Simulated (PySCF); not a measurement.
# NMR parameters of Ga(OCMe2)H3

Ga(OCMe2)H3, C3H9GaO, point group C1.

Geometry (Å), atoms numbered from 1 in this order:
```xyz
14

Ga   -0.5180   -1.0666   -2.1822
O    -0.4734   -0.9307   -0.0717
C    -0.0183   -0.0201    0.6117
C    -0.0727   -0.1186    2.1002
C     0.5926    1.1891   -0.0147
H     0.9445   -0.0305    2.5144
H    -0.6491    0.7301    2.5029
H    -0.5285   -1.0668    2.4083
H    -0.1403    1.6388   -0.7045
H     1.4362    0.8664   -0.6473
H     0.9319    1.9292    0.7197
H     1.0482   -0.9570   -2.4184
H    -1.3498    0.2577   -2.4540
H    -1.2227   -2.4647   -2.3211
```

GIAO calculations in PySCF 2.14 on the PBE0-D3(BJ)/def2-SVP structure: isolated species, non-relativistic, equivalent atoms averaged; basis pcSseg-1 (pcSseg-2 on Ga).

Task: Give the isotropic shieldings (ppm) with B3LYP, PBE, PBE0.

Result: 
```csv
atoms,environment,B3LYP,PBE,PBE0
Ga1,"Ga bonded to O, 3 H",1461,1418,1486
O2,"oxygen bonded to C, Ga",-233.7,-232.5,-229.5
C3,"carbon bonded to 2 C, O",-50.8,-44.3,-44.3
C4/C5,"carbon bonded to C, 3 H",147.8,148.1,152.8
H12/H13/H14,hydrogen on a Ga bonded to O,26.62,26.17,26.47
H6/H7/H8/H9/H10/H11,hydrogen on a carbon bonded to C,28.91,28.71,28.78
HOMO–LUMO gap (eV),–,5.28,3.42,5.74
```

Task: And the chemical shifts, against references computed in the same way?

Result: 
```csv
atoms,"nucleus, reference",B3LYP,PBE,PBE0
Ga1,"⁷¹Ga, [Ga(H2O)6]3+",338,329,331
O2,"¹⁷O, H2O",567.8,567.1,564.0
C3,"¹³C, TMS",230.0,224.3,228.7
C4/C5,"¹³C, TMS",31.4,32.0,31.6
H12/H13/H14,"¹H, TMS",4.77,5.02,4.80
H6/H7/H8/H9/H10/H11,"¹H, TMS",2.47,2.49,2.49
```

Task: Which part of the shielding of Ga1 depends on the functional?

Result: Diamagnetic: B3LYP 2640, PBE 2641, PBE0 2641 ppm; paramagnetic: B3LYP -1179, PBE -1222, PBE0 -1155 ppm. The diamagnetic part, set mainly by inner electrons, hardly moves; the paramagnetic part goes with low-lying magnetically allowed excitations and carries the spread.

Task: What couplings does PBE/pcJ-1 (pcSseg-1 on Ga) (without the spin–dipole term) give?

Result: ¹J(C4,H6) = 124.6, ¹J(C3,C4) = 36.8, ¹J(O2,C3) = 35.6, ²J(H12,H13) = 17.2, ²J(H6,H7) = -14.2, ²J(C4,C5) = 12.8, ²J(O2,H12) = -5.1, ²J(C3,H6) = -4.2, ³J(O2,H6) = -2.1, ³J(C3,H12) = 2.0 Hz (averaged over equivalent pairs; isotopes ¹³C, ¹H, ¹⁷O).

Relativistic effects, spin–orbit coupling among them, are left out; they matter for Ga and for the light atoms bonded to it. Unscaled 17O shifts of doubly bonded oxygen tend to come out too high, by tens of ppm or more. Experimental scales use liquid or dissolved standards, which lie at an offset from isolated H2O (liquid H2O: subtract about 36 ppm).

Wall time of the runs with 14 atoms in the input: B3LYP/pcSseg-1 Ga:pcSseg-2 NMR shielding, 63 s; PBE/pcSseg-1 Ga:pcSseg-2 NMR shielding, 1.7 min; PBE/pcJ-1 Ga:pcSseg-1 indirect spin-spin coupling, 1.7 min; PBE0/pcSseg-1 Ga:pcSseg-2 NMR shielding, 1.8 min. They ran on one thread of Intel Xeon at 2.5 GHz. This isn't a like-for-like benchmark. The hosts were shared with other jobs, which can slow a run.
